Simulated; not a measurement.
Values are calculated unless marked as measured or tabulated.
Problem. Ionisation of neutral thorium, [Rn] 6d2 7s2, to [Rn] 6d1 7s2 as the strength of local exchange is varied. Level of theory: non-relativistic Kohn-Sham, Slater X-alpha exchange (alpha = 2/3 is LDA exchange), no correlation, spin-unpolarised, spherical densities, point nucleus; relativity is left out, which matters for an element this heavy (a radial shooting solver on a logarithmic mesh with Libxc functionals).

alpha  E(Th) (hartree)  exchange (hartree)  IE (eV)  -e of the level emptied (eV)  <r> of it (bohr)
0.554      -24276.8460           -331.6919    5.952                    2.862 (6d)             3.042
0.608      -24309.1981           -364.4998    6.414                    3.251 (6d)             2.983
0.618      -24315.1939           -370.5846    6.501                    3.324 (6d)             2.972
1.038      -24568.3269           -628.7585   10.608                    6.935 (6d)             2.616
?          -24344.5943           -400.4420    6.936                    3.695 (6d)             2.922

Which alpha was used in the last row?

Solution. alpha = 0.667. NIST Atomic Spectra Database: 6.307 eV (measured). The Delta-SCF value meets it near alpha = 0.60. Relativity is left out here, which matters for elements this heavy. Spin polarisation and multiplet splitting are left out, so open shells lie too high by an amount that depends on their filling.

Beside tabulated values, note that spin-unpolarised runs miss the spin-polarisation part of the exchange energy of open shells.

Cost: 10 timed runs behind this needed 0.28 to 0.32 s of wall time each (median 0.3 s), on one thread (processor not recorded).
